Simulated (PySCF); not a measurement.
aziridine (C₂H₅N), singlet, geometry from GFN2-xTB. With `frozen=4`, CCSD leaves uncorrelated not only the three 1s cores but also the lowest valence orbital, so it recovers less correlation energy than a usual frozen-core run.

Input for PySCF:
```python
from pyscf import gto, scf, cc

mol = gto.Mole()
mol.atom = '''
    C    -0.04252334   -0.38733500    0.73947652
    N    -0.01011255    0.85146718   -0.00126732
    C    -0.05037456   -0.38962699   -0.73777732
    H     0.89670534    1.30833644   -0.00679566
    H    -0.96703575   -0.57186181    1.26898429
    H    -0.98045991   -0.57578070   -1.25685328
    H     0.84619301   -0.72763722    1.25923727
    H     0.83277259   -0.73155502   -1.26589656
'''
mol.basis = '6-31g*'
mol.verbose = 4
mol.build()

mf = scf.RHF(mol)
mf.kernel()

mycc = cc.CCSD(mf, frozen=4)
mycc.kernel()
print('E(CCSD) = %.10f' % mycc.e_tot)
mf.analyze()
```

**Question.** Give the number of basis functions at the level CCSD/6-31G* (PySCF).

**Answer.** 52

**Question.** What is the computed SCF-reference dipole moment (CCSD/6-31G*)?

**Answer.** 1.88 D

**Question.** Estimate the total energy that CCSD/6-31G* returns for this input.

**Answer.** -133.4201 Eh

**Question.** What is the computed coupled-cluster correlation energy (without the perturbative part) (CCSD/6-31G*)?

**Answer.** -0.3829 Eh

**Question.** Give the SCF-reference HOMO-LUMO gap at the level CCSD/6-31G*.

**Answer.** 16.66 eV
